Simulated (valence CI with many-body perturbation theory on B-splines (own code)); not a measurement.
## Level structure of Md70+

Calculated by valence CI with perturbative core correlation (CI+MBPT): three valence electrons over a frozen Dirac-Fock core [Ar] 3d10, radial functions for each j: 11 s, 11 p, 10 d, 8 f, 5 g, 2 h, with the one-electron correlation potential Σ1 (screened to all orders), the two-electron term Σ2, the three-electron term Σ3, Breit, model QED; selected single and double excitations, second order for the rest, scaled by the run's own slope (own B-spline code, finite nucleus).

The last digits are not significant, and no measured levels were compared; by estimate large intervals hold to a few tenths of a per cent, small ones and those within an open d or f shell to about a per cent.

Levels 46 to 90 of 183, with energies above the lowest level, (4s^2 4p1/2) J=1/2. "Leading %" is the weight of the configuration and term that name the level; weights of strongly mixed levels are sums over their largest components and can fall short. In the jj column 3d3/2^4 stands for four electrons in 3d with j = 3/2. Lifetimes count E1, E2, E3, M1 and M2 decay at the calculated energies, and are blank where another channel may lead or the interval is too uncertain; long ones can be off by a factor of two.

```csv
No.,Configuration,Term,J,E (× 10³ cm⁻¹),Leading %,Lifetime,Leading jj,g
46,4s 4p 4d,4F°,9/2,12608,100,1.05 ns,4s 4p3/2 4d5/2 (100 %),1.322
47,4s 4p 4d,2D°,5/2,12749,45,348 fs,4s 4p3/2 4d5/2 (99 %),1.351
48,4s 4p 4d,2F°,7/2,12811,53,403 fs,4s 4p3/2 4d5/2 (98 %),1.244
49,4s 4p 4d,2D°,3/2,12828,45,381 fs,4s 4p3/2 4d5/2 (97 %),1.129
50,4s 4p 4d,2F°,7/2,12911,64,93.8 fs,4s 4p3/2 4d5/2 (99 %),1.218
51,4s 4p 4d,2P°,1/2,12966,83,477 fs,4s 4p3/2 4d5/2 (98 %),0.736
52,4s 4p 4d,2P°,3/2,13015,73,88.9 fs,4s 4p3/2 4d5/2 (99 %),1.305
53,4s 4p 4d,2D°,5/2,13054,61,85.4 fs,4s 4p3/2 4d5/2 (98 %),1.113
54,4p2 4d,2F,5/2,13296,48,169 fs,4p1/2 4p3/2 4d3/2 (97 %),0.951
55,4p2 4d,4F,3/2,13326,41,122 fs,4p1/2 4p3/2 4d3/2 (99 %),0.896
56,4p2 4d,4D,1/2,13330,81,122 fs,4p1/2 4p3/2 4d3/2 (100 %),0.170
57,4p2 4d,2G,7/2,13382,55,126 fs,4p1/2 4p3/2 4d3/2 (98 %),1.012
58,4p2 4d,2D,3/2,13540,41,50.1 fs,4p1/2 4p3/2 4d3/2 (96 %),1.156
59,4p2 4d,2D,5/2,13553,36,53.4 fs,4p1/2 4p3/2 4d3/2 (95 %),1.140
60,4p2 4d,2P,1/2,13562,37,57.1 fs,4p1/2 4p3/2 4d3/2 (95 %),1.693
61,4s 4d2,4F,3/2,14017,74,45.5 fs,4s 4d3/2^2 (96 %),0.520
62,4s 4d2,4F,5/2,14100,40,40.4 fs,4s 4d3/2^2 (92 %),1.051
63,4p2 4d,4D,7/2,14153,49,131 fs,4p1/2 4p3/2 4d5/2 (99 %),1.303
64,4s 4d2,4P,1/2,14184,51,42.1 fs,4s 4d3/2^2 (94 %),2.148
65,4p2 4d,2G,9/2,14193,62,205 fs,4p1/2 4p3/2 4d5/2 (94 %),1.173
66,4p2 4d,2P,3/2,14234,50,133 fs,4p1/2 4p3/2 4d5/2 (98 %),1.326
67,4p2 4d,2D,5/2,14251,39,135 fs,4p1/2 4p3/2 4d5/2 (95 %),1.103
68,4p2 4d,4P,5/2,14362,43,111 fs,4p1/2 4p3/2 4d5/2 (97 %),1.283
69,4p2 4d,2F,7/2,14366,63,144 fs,4p1/2 4p3/2 4d5/2 (93 %),1.128
70,4p2 4d,2D,3/2,14414,60,127 fs,4p1/2 4p3/2 4d5/2 (95 %),0.927
71,4p2 4d,2P,1/2,14416,53,157 fs,4p1/2 4p3/2 4d5/2 (95 %),1.211
72,4s 4d2,4F,7/2,14779,48,136 fs,4s 4d3/2 4d5/2 (61 %),1.140
73,4s 4d2,4F,5/2,14806,34,125 fs,4s 4d3/2 4d5/2 (66 %),1.125
74,4s 4d2,2G,9/2,14821,38,134 fs,4s 4d3/2 4d5/2 (49 %),1.148
75,4s 4d2,4P,3/2,14856,64,102 fs,4s 4d3/2 4d5/2 (82 %),1.361
76,4s 4d2,2G,7/2,14904,36,83.7 fs,4s 4d3/2 4d5/2 (71 %),1.008
77,4s 4p 4f,4D,3/2,14913,43,208 fs,4s 4p3/2 4f5/2 (70 %),1.121
78,4s 4p 4f,4F,5/2,14921,27,151 fs,4s 4p3/2 4f5/2 (58 %),1.156
79,4s 4p 4f,4F,7/2,14932,30,162 fs,4s 4p3/2 4f5/2 (63 %),1.113
80,4s 4p 4f,4D,1/2,14936,99,902 fs,4s 4p3/2 4f5/2 (99 %),-0.002
81,4s 4d2,2F,5/2,14965,49,78.9 fs,4s 4d3/2 4d5/2 (74 %),1.023
82,4s 4d2,2P,3/2,15006,35,84.4 fs,4s 4d3/2 4d5/2 (74 %),1.066
83,4s 4p 4f,4F,9/2,15032,29,154 fs,4s 4p3/2 4f5/2 (37 %),1.202
84,4s 4d2,2P,1/2,15044,64,66.1 fs,4s 4d3/2 4d5/2 (93 %),1.260
85,4s 4p 4f,2F,5/2,15093,54,92.0 fs,4s 4p3/2 4f5/2 (76 %),0.938
86,4s 4p 4f,4G,11/2,15128,100,1.65 ps,4s 4p3/2 4f7/2 (100 %),1.262
87,4s 4p 4f,2F,7/2,15149,42,326 fs,4s 4p3/2 4f7/2 (76 %),1.144
88,4s 4p 4f,2D,3/2,15151,65,82.8 fs,4s 4p3/2 4f5/2 (91 %),0.770
89,4s 4p 4f,2G,9/2,15179,47,571 fs,4s 4p3/2 4f7/2 (69 %),1.209
90,4s 4p 4f,2G,7/2,15211,29,103 fs,4s 4p3/2 4f5/2 (51 %),1.031
```

The calculation behind this needed 3 min of wall time on one thread of Arm Neoverse N1. The host was shared, so the time is rough.
